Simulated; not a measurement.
Species: CH$_{2}$I, charge 1, singlet. A triplet may lie lower; no result for it is given here. CH2I+ (parent SMILES [CH2]I, singlet).
B3LYP-D3(BJ)/def2-TZVP minimum from the program:
```
C
H 1 1.0857
H 1 1.0857 2 120.22
I 1 1.9469 2 119.89 3 180.00
```
Charge +1, spin multiplicity 1.

Total energies in def2-TZVPP, 12 correlated electrons, 10 frozen orbitals. Open shells are spin-unrestricted; no spin-orbit coupling. Cores are frozen in correlated methods (noble-gas shells, and filled d and f shells in the p block). Past Kr the def2 sets carry scalar-relativistic core potentials. Spin-orbit terms, left out, reach several kcal/mol for Br and I, and more for heavier atoms. The T1 diagnostic of CH2I+ (parent SMILES [CH2]I, singlet) is 0.040 in restricted CCSD(T) and 0.058 in UCCSD(T). The restricted determinant of CH2I+ (parent SMILES [CH2]I, singlet) is unstable towards broken spin symmetry in at least one set run. The spin of CH2I+ (parent SMILES [CH2]I, singlet) was assumed, and all rows but UCCSD(T) use the lowest restricted solution found. UCCSD(T) starts from a broken-symmetry unrestricted determinant (⟨S²⟩ = 0.31) at -335.35437 Eh, below the restricted HF energy.

```csv
method,program,energy (Eh),minus CCSDT(Q) (mEh)
HF,unnamed code,-335.35342,334.63
MP2,unnamed code,-335.64106,47.00
CCSD,unnamed code,-335.66950,18.55
CCSD(T),unnamed code,-335.68597,2.09
UCCSD(T),unnamed code,-335.68443,3.63
CCSDT(Q),unnamed code,-335.68805,0.00
```

Rough core times of the program's runs on a shared machine: CCSD(T) under 20 s, UCCSD(T) 2 min, CCSDT(Q) 4 min.
